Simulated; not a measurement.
Results of a calculation; reference values are marked as such.
Fr II, configuration [Hg] 6p5.5 7p0.5 (fractional occupations, a model configuration). Level of theory: scalar-relativistic Kohn-Sham, PBE, spin-unpolarised, spherical densities, finite nucleus; Fermi nuclear charge, rms radius 5.6951 fm (a radial shooting solver on a logarithmic mesh with Libxc functionals).

Radial electron density D(r) = 4 pi r^2 rho(r):

r (bohr),D(r) (e/bohr)
0.001558,29.81
0.002163,44.49
0.003027,64.19
0.004202,86.60
0.00588,108.5
0.008162,121.9
0.01133,121.7
0.01586,111.7
0.02201,112.0
0.03055,138.1
0.04275,166.9
0.05935,153.4
0.08239,132.3
0.1153,156.1
0.16,138.3
0.224,93.89
0.3109,111.1
0.4316,78.53
0.6039,37.53
0.8384,28.99
1.164,15.09
1.629,7.427
2.261,4.000
3.138,1.151
4.392,0.2047
6.097,0.1094
8.531,0.04018
11.84,0.004123

D(r) has 4 maxima, at r = 0.00958, 0.0459, 0.127, 0.321 bohr, and minima at 0.0189, 0.0811, 0.228 bohr, inside which lie 1.86, 10.91, 30.04 electrons.

Cost: the run behind this needed 0.22 s (wall time) on one thread (processor not recorded).
